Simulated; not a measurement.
Program: an electronic-structure code. Geometries: PBE0-D4/def2-TZVP. ΔE: electronic, gas phase. CCSD(T)/CBS is the MP2 limit (def2-TZVPP, def2-QZVPP) plus CCSD(T) − MP2 in def2-TZVPP, frozen cores. DFT in def2-TZVPP. def2 core potentials past Kr. For Mo outer-core shells are correlated without core-valence functions, which leaves a few kJ/mol of doubt a bond. One conformer a species, not always the lowest.

`C[O][Mo](=[O])(=[O])[F]` + `F[Si](Cl)(Cl)Cl` → `[O]=[Mo](=[O])([F])[Cl]` + `CO[Si](F)(Cl)Cl`  (redistribution)

`C[O][Mo](=[O])(=[O])[F]`:

Z-matrix (Å, degrees):
```
C
O 1 1.410
H 1 1.093 2 111.0
H 1 1.092 2 108.6 3 -120.4
H 1 1.092 2 108.9 3 120.8
Mo 2 1.837 1 137.9 3 -5.2
O 6 1.674 2 109.4 1 -122.0
O 6 1.673 2 108.6 1 -4.4
F 6 1.849 2 110.2 1 116.6
```

`F[Si](Cl)(Cl)Cl`:

Z-matrix (Å, degrees):
```
Si
F 1 1.575
Cl 1 2.014 2 108.4
Cl 1 2.014 2 108.4 3 -120.0
Cl 1 2.014 2 108.4 3 120.0
```

`[O]=[Mo](=[O])([F])[Cl]`:

Cartesian coordinates in Å:
```
O 1.192 1.063 0.587
Mo -0.008 0.090 -0.030
O -1.454 0.783 0.410
F 0.123 0.012 -1.860
Cl 0.147 -1.947 0.893
```

`CO[Si](F)(Cl)Cl`:

Z-matrix (Å, degrees):
```
C
O 1 1.418
H 1 1.093 2 110.8
H 1 1.093 2 110.9 3 -121.6
H 1 1.089 2 107.5 3 119.2
Si 2 1.604 1 126.7 3 66.4
Cl 6 2.012 2 108.1 1 175.2
F 6 1.581 2 111.1 1 -65.7
Cl 6 2.028 2 111.5 1 52.9
```

```
         level  ΔE (kJ/mol)
     r2SCAN-D4        -32.2
      PBE-QIDH        -40.1
MP2/def2-QZVPP        -50.2
CCSD/CBS(def2)        -40.2
```

**Question.** What does CCSD(T)/CBS give? (An estimate is asked.)

**Answer.** The program gave: -39.3 kJ/mol. The listed levels differ from it by 7.1, -0.8, -10.9, -0.9 kJ/mol.

Largest T1 diagnostic among the species: 0.024, so the coupled-cluster value is less sure than usual.

Leaving LDA and LC-ωPBE aside and taking each functional with its dispersion term where it has one, the values, not all of them listed here, spread over 15.1 kJ/mol, from PBE-QIDH to revPBE-D4. From PBE to PBE0 (25 % exact exchange), in def2-TZVPP and without D4, ΔE moves by −5.7 kJ/mol. At CCSD(T), def2-SVP lies +14.6 kJ/mol from the extrapolated value and def2-TZVPP +0.0 kJ/mol.

CCSD(T)/CBS has its own doubt, a few kJ/mol and more with outer-core shells, so smaller differences from it don't rank the levels.

Wall-clock times of runs on species here (5 to 9 atoms): revPBE-D4/def2-TZVPP single point (4 runs), 1.2 to 2.6 s each on 4 threads; LC-wPBE/def2-TZVPP single point (2 runs), 1.9 to 2.1 s each on 4 threads; r2SCAN-D4/def2-TZVPP single point (4 runs), 2.9 to 6.5 s each on 4 threads; MP2/def2-QZVPP single point (3 runs), 9.5 to 24 s each on 4 threads; CCSD(T)/def2-QZVPP single point, 20 s on one NVIDIA H100 GPU, with 2 threads; CCSD(T)/def2-TZVPP single point (4 runs), 41 s to 8.4 min each on 4 threads. They ran on various AMD EPYC, Arm Neoverse and Intel Xeon processors (where recorded). Some hosts and some GPUs were shared, and the program was a development build.
